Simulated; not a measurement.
Bh6+, 101 electrons, occupied as [Rn] 5f14 6d1. Calculated with a radial shooting solver on a logarithmic mesh with Libxc functionals: scalar-relativistic Kohn-Sham, PBEsol, spin-polarised, spherical densities, finite nucleus; open shells are filled with parallel spins first (spin-orbit coupling, left out, can overturn this in heavy ions); Fermi nuclear charge, rms radius 5.97 fm (estimated from 0.836 A^(1/3) + 0.57 fm). Some entries of the table are withheld. Estimate them.

orbital  occ.  eigenvalue (eV)  r(max) (bohr)  <1/r> (bohr^-1)
1s down     1        -169883.6       0.005942            166.8
1s up       1        -169883.6       0.005942            166.8
2s up       1        -33878.57        0.03749            39.40
2s down     1        -33878.53        0.03749            39.40
2p up       3        -26279.56        0.03390            29.46
2p down     3        -26279.53        0.03390            29.46
3s up       1        -9008.742         0.1077            14.21
3s down     1        -9008.729         0.1077            14.21
3p up       3        -6965.983         0.1147            11.50
3p down     3        -6965.970         0.1147            11.50
3d up       5        -5599.871        0.09467            10.43
3d down     5        -5599.846        0.09467            10.43
4s up       1        -2550.835         0.2386            6.228
4s down     1        -2550.806         0.2386            6.228
4p up       3        -1888.289         0.2633            5.190
4p down     3        -1888.262         0.2633            5.190
4d up       5        -1367.888         0.2658            4.661
4d down     5        -1367.856         0.2658            4.661
4f up       7        -866.0723         0.2250            4.313
4f down     7        -866.0420         0.2250            4.313
5s up       1        -679.2267         0.4788            2.929
5s down     1        -679.1575         0.4788            2.929
5p up       3        -461.7166         0.5429            2.435
5p down     3        -461.6565         0.5429            2.435
5d up       5        -276.8175         0.6001            2.065
5d down     5        -276.7547         0.6001            2.065
6s up       1        -168.3288            (1)            1.291
6s down     1        -167.9548            (2)            1.294
6p up       3        -113.0055          1.176            1.013
6p down     3        -112.2894          1.174            1.017
5f up       7        -107.2319         0.6854            1.586
5f down     7        -107.0548         0.6852            1.589
6d up       1         -67.6355            (3)           0.7509
6d down     0         -66.6197            (4)           0.7529

Answer. 
(1) 6s up r(max) (bohr): 0.9733
(2) 6s down r(max) (bohr): 0.9724
(3) 6d up r(max) (bohr): 1.506
(4) 6d down r(max) (bohr): 1.500

Run time: the calculation behind this took 0.38 s on one thread (processor not recorded).
